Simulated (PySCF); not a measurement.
Identify the unknown among the candidates.

All candidates are C2H8O2Si.

| technique | computed result |
| --- | --- |
| 13C NMR | chemical shifts (computed TMS as zero) by class: -1.6 (2 C) ppm [GIAO PBE0/pcSseg-1] |
| Rotational structure | rotational constants A, B, C: 3.680, 3.366, 3.310 GHz [PBE0-D3(BJ)/def2-SVP] |
| NMR, other nuclei | isotropic shieldings of nuclei other than C and H, by class: 265 (2 O), 344 (1 Si) ppm [GIAO PBE0/pcSseg-1] |
| Dipole | 0.06 D [PBE0/def2-SVPD] |
| UV, first state | lowest singlet excitation: 7.33 eV (169 nm, f = 0.056) [TDDFT PBE0/def2-SVPD] |
| XPS | Si2p3/2 107.2, C1s 290.2 (×2), O1s 538.3 (×2), Si1s 1847.3 eV [ΔSCF SCAN, pcX-2 on the ionised atom, pcseg-1 elsewhere, spin-free X2C, 2p3/2 from a spin–orbit splitting computed afterwards within the 2p shell] |
| Triplet | lowest triplet excitation (Tamm–Dancoff): 7.11 eV [TDA PBE0/def2-SVPD] |

The electronic properties come from PySCF, for the isolated species, density fitting. Levels stand in brackets. One conformer (not necessarily the lowest) at the PBE0-D3(BJ)/def2-SVP geometry, without solvent, vibrations or thermal averaging. Each NMR value is the plain mean over a class of atoms that symmetry, rotation or inversion makes alike.

Task: Which candidate is it?
A. `C[Si](C)(O)O`
B. `[H][Si]([H])(OC)OC`
C. `CO[SiH2]OC`

Result: A. It is `C[Si](C)(O)O`. 2 carbons fall into 1 class: carbon bonded to Si and 3 H (-1.6 ppm, 2 C). The other shieldings belong to: 265 ppm, oxygen bonded to Si and H; 344 ppm, silicon bonded to 2 C and 2 O. The core levels belong to: Si2p3/2 107.2 eV, silicon bonded to 2 C and 2 O; C1s 290.2 eV, carbon bonded to Si and 3 H; O1s 538.3 eV, oxygen bonded to Si and H; Si1s 1847.3 eV, silicon bonded to 2 C and 2 O. By its constants the optimised geometry is an asymmetric top.

The others, at the same levels:
- `CO[SiH2]OC` fails: its computed 13C shifts are 53.2 (2 C) ppm, core binding energies are Si2p3/2 107.6, C1s 292.5 (×2), O1s 538.1 (×2), Si1s 1847.7 eV and rotational constant A is 7.012 GHz (against 3.680 GHz).
- `[H][Si]([H])(OC)OC` fails: its computed core binding energies are Si2p3/2 107.7, C1s 292.6 (×2), O1s 538.1 (×2), Si1s 1847.8 eV, rotational constant A is 17.743 GHz (against 3.680 GHz) and smallest rotational constant is 1.684 GHz (against 3.310 GHz).

Each candidate is one conformer, not necessarily the lowest. The conformers computed, where there is a choice (atom-mapped SMILES and torsion angles):
- `[CH3:1][O:2][SiH2:3][O:4][CH3:5]`: C1–O2–Si3–O4 66°, O2–Si3–O4–C5 69°

Time and hardware: 9 timed runs behind this (inputs of 13 atoms) needed 21 s to 3.7 min of wall time each (median 37 s), on one thread of various AMD EPYC, Arm Neoverse and Intel Xeon processors. Of these: PBE0/pcSseg-1 NMR shielding (2 runs), 21 to 37 s each; PBE0-D3(BJ)/def2-SVP geometry optimisation (3 runs), 30 s to 2.7 min each; TDDFT PBE0/def2-SVPD, 3.7 min. Each time covers all that its run computed. The hosts were shared with other jobs.
